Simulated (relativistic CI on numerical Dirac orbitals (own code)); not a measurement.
# Electric-dipole transitions in Cf56+

These numbers are calculated, not measured: Dirac-Coulomb-Breit CI, separate exchange-only KLI orbitals for each configuration, QED by a radiative potential, unscaled Slater integrals (own radial code, finite nucleus).

CI space (outside the closed core [Ar] 3d10): 4s²4p⁶4d⁶, 4s²4p⁶4d⁵4f, 4s²4p⁵4d⁷, 4s²4p⁴4d⁸, 4s4p⁶4d⁷, 4s4p⁶4d⁶4f, 4p⁶4d⁸, 4s4p⁵4d⁸, 4s²4p⁶4d⁵5s, 4s²4p⁶4d⁵5d, 4s²4p⁴4d⁷5s, 4s²4p⁶4d⁴5s², 4s²4p⁶4d⁵6s, 4s4p⁶4d⁶5s, 4p⁶4d⁷5s, 4s4p⁶4d⁵5s². Levels of other configurations are missing.

| λ vac (Å) | Lower | Upper | A (s⁻¹) | E lower (10³ cm⁻¹) | E upper (10³ cm⁻¹) |
| --- | --- | --- | --- | --- | --- |
| 27.781 | 4s²4p⁶4d⁶ ³P2 [2] | 4s²4p⁶4d⁵4f ³D°1 [187] | 9.49e+11 | 35.3 | 3634.8 |
| 28.260 | 4s²4p⁶4d⁶ ³F4 [1] | 4s²4p⁶4d⁵4f ³F°3 [172] | 1.49e+12 | 0.0 | 3538.6 |
| 28.306 | 4s²4p⁶4d⁶ ³F4 [1] | 4s²4p⁶4d⁵4f ³D°3 [169] | 9.82e+11 | 0.0 | 3532.8 |
| 28.362 | 4s²4p⁶4d⁶ ³F4 [1] | 4s²4p⁶4d⁵4f ³G°3 [167] | 1.99e+12 | 0.0 | 3525.8 |
| 28.399 | 4s²4p⁶4d⁶ ³P2 [2] | 4s²4p⁶4d⁵4f ³P°1 [176] | 8.10e+12 | 35.3 | 3556.5 |
| 28.496 | 4s²4p⁶4d⁶ ³F4 [1] | 4s²4p⁶4d⁵4f ³F°4 [164] | 8.63e+12 | 0.0 | 3509.3 |
| 28.505 | 4s²4p⁶4d⁶ ³P0 [3] | 4s²4p⁶4d⁵4f ³D°1 [187] | 7.78e+12 | 126.6 | 3634.8 |
| 28.544 | 4s²4p⁶4d⁶ ³P2 [2] | 4s²4p⁶4d⁵4f ³F°3 [172] | 2.34e+12 | 35.3 | 3538.6 |
| 28.547 | 4s²4p⁶4d⁶ ³F4 [1] | 4s²4p⁶4d⁵4f ³D°3 [162] | 3.81e+12 | 0.0 | 3503.0 |
| 28.585 | 4s²4p⁶4d⁶ ³P2 [2] | 4s²4p⁶4d⁵4f ³D°2 [170] | 6.26e+12 | 35.3 | 3533.6 |
| 28.591 | 4s²4p⁶4d⁶ ³P2 [2] | 4s²4p⁶4d⁵4f ³D°3 [169] | 1.06e+12 | 35.3 | 3532.8 |
| 28.631 | 4s²4p⁶4d⁶ ³F4 [1] | 4s²4p⁶4d⁵4f ³D°3 [160] | 4.34e+11 | 0.0 | 3492.8 |
| 28.631 | 4s²4p⁶4d⁶ ³F4 [1] | 4s²4p⁶4d⁵4f ³H°4 [159] | 3.01e+11 | 0.0 | 3492.7 |
| 28.649 | 4s²4p⁶4d⁶ ³P2 [2] | 4s²4p⁶4d⁵4f ³G°3 [167] | 1.61e+12 | 35.3 | 3525.8 |
| 28.804 | 4s²4p⁶4d⁶ ³F4 [1] | 4s²4p⁶4d⁵4f ³G°5 [154] | 5.97e+12 | 0.0 | 3471.8 |
| 28.837 | 4s²4p⁶4d⁶ ³P2 [2] | 4s²4p⁶4d⁵4f ³D°3 [162] | 2.84e+12 | 35.3 | 3503.0 |
| 28.904 | 4s²4p⁶4d⁶ ³F4 [1] | 4s²4p⁶4d⁵4f ³F°4 [150] | 3.75e+11 | 0.0 | 3459.7 |
| 28.935 | 4s²4p⁶4d⁶ ³P2 [2] | 4s²4p⁶4d⁵4f ³D°2 [158] | 1.02e+12 | 35.3 | 3491.3 |
| 29.018 | 4s²4p⁶4d⁶ ³F4 [1] | 4s²4p⁵4d⁷ ⁵D°3 [146] | 4.78e+11 | 0.0 | 3446.1 |
| 29.124 | 4s²4p⁶4d⁶ ³F4 [1] | 4s²4p⁵4d⁷ ³G°5 [144] | 8.49e+11 | 0.0 | 3433.6 |
| 29.172 | 4s²4p⁶4d⁶ ³P2 [2] | 4s²4p⁶4d⁵4f ³P°2 [151] | 5.95e+11 | 35.3 | 3463.2 |
| 29.275 | 4s²4p⁶4d⁶ ³F4 [1] | 4s²4p⁶4d⁵4f ³G°5 [139] | 7.72e+11 | 0.0 | 3415.9 |
| 34.380 | 4s²4p⁶4d⁶ ³H6 [8] | 4s²4p⁵4d⁷ ¹H°5 [177] | 4.08e+11 | 650.0 | 3558.6 |
| 34.469 | 4s²4p⁶4d⁶ ³H6 [8] | 4s²4p⁵4d⁷ ³G°5 [174] | 4.53e+11 | 650.0 | 3551.1 |
| 34.604 | 4s²4p⁶4d⁶ ⁵D4 [5] | 4s²4p⁶4d⁵4f ³D°3 [160] | 5.06e+11 | 602.9 | 3492.8 |
| 34.608 | 4s²4p⁶4d⁶ ³G5 [7] | 4s²4p⁶4d⁵4f ³F°4 [171] | 3.89e+11 | 646.0 | 3535.5 |
| 34.860 | 4s²4p⁶4d⁶ ³F4 [1] | 4s²4p⁵4d⁷ ³D°3 [55] | 4.51e+11 | 0.0 | 2868.6 |
| 34.879 | 4s²4p⁶4d⁶ ³H6 [8] | 4s²4p⁵4d⁷ ³H°6 [166] | 6.86e+11 | 650.0 | 3517.0 |
| 34.943 | 4s²4p⁶4d⁶ ⁵D3 [4] | 4s²4p⁶4d⁵4f ³F°4 [150] | 3.25e+11 | 597.9 | 3459.7 |
| 34.976 | 4s²4p⁶4d⁶ ³G5 [7] | 4s²4p⁶4d⁵4f ³G°5 [163] | 4.10e+11 | 646.0 | 3505.1 |
| 35.005 | 4s²4p⁶4d⁶ ⁵D4 [5] | 4s²4p⁶4d⁵4f ³F°4 [150] | 5.90e+11 | 602.9 | 3459.7 |
| 35.091 | 4s²4p⁶4d⁶ ³F4 [1] | 4s²4p⁵4d⁷ ³F°4 [53] | 4.23e+11 | 0.0 | 2849.7 |
| 35.110 | 4s²4p⁶4d⁶ ⁵D3 [4] | 4s²4p⁵4d⁷ ⁵D°3 [146] | 4.75e+11 | 597.9 | 3446.1 |
| 35.198 | 4s²4p⁶4d⁶ ³G5 [7] | 4s²4p⁶4d⁵4f ³H°5 [157] | 2.91e+11 | 646.0 | 3487.1 |
| 35.236 | 4s²4p⁶4d⁶ ³P1 [12] | 4s²4p⁵4d⁷ ³D°2 [182] | 6.36e+11 | 749.1 | 3587.1 |
| 35.306 | 4s²4p⁶4d⁶ ³P2 [2] | 4s²4p⁵4d⁷ ³P°2 [54] | 5.21e+11 | 35.3 | 2867.6 |
| 35.381 | 4s²4p⁶4d⁶ ⁵D3 [4] | 4s²4p⁵4d⁷ ⁵F°4 [141] | 4.19e+11 | 597.9 | 3424.3 |
| 35.531 | 4s²4p⁶4d⁶ ³F3 [15] | 4s²4p⁵4d⁷ ³G°4 [180] | 4.15e+11 | 758.3 | 3572.7 |
| 35.550 | 4s²4p⁶4d⁶ ⁵D4 [5] | 4s²4p⁶4d⁵4f ³G°5 [139] | 4.56e+11 | 602.9 | 3415.9 |
| 35.603 | 4s²4p⁶4d⁶ ³D3 [10] | 4s²4p⁶4d⁵4f ³H°4 [159] | 5.55e+11 | 683.9 | 3492.7 |
| 35.656 | 4s²4p⁶4d⁶ ³H6 [8] | 4s²4p⁵4d⁷ ³I°7 [148] | 2.98e+11 | 650.0 | 3454.6 |
| 35.697 | 4s²4p⁶4d⁶ ³F4 [1] | 4s²4p⁵4d⁷ ³G°5 [49] | 5.48e+11 | 0.0 | 2801.3 |
| 35.744 | 4s²4p⁶4d⁶ ³G5 [7] | 4s²4p⁶4d⁵4f ³H°6 [145] | 5.77e+11 | 646.0 | 3443.6 |
| 36.162 | 4s²4p⁶4d⁶ ³P2 [2] | 4s²4p⁵4d⁷ ³D°3 [48] | 2.77e+11 | 35.3 | 2800.6 |
| 36.338 | 4s²4p⁶4d⁶ ³H6 [8] | 4s²4p⁶4d⁵4f ³I°7 [136] | 3.12e+11 | 650.0 | 3401.9 |

Terms are leading LS components. Brackets give the number of a level in order of energy, since labels repeat. The list gives strong lines, with weight on those to low levels, without lines whose two gauges differ by over a factor of 2.5, among the lowest 200 of 2774 levels, so that lines to higher ones, which can be the strongest, are missing. Levels whose partners in the same complex of configurations lie outside the list can be far off, and so can their lines. Rates are taken at the computed energies, electric ones in the length gauge.

At this charge energies of transitions that change n are usually good to better than 1 %, and those within a shell (Δn = 0) to a few per cent.

LS names give the leading component of a level, which can be under half, so a name can repeat, a term be missing and a line seem to break the LS rules.

Timing: the calculation behind this took 2.6 s of wall time on one thread (processor not recorded).
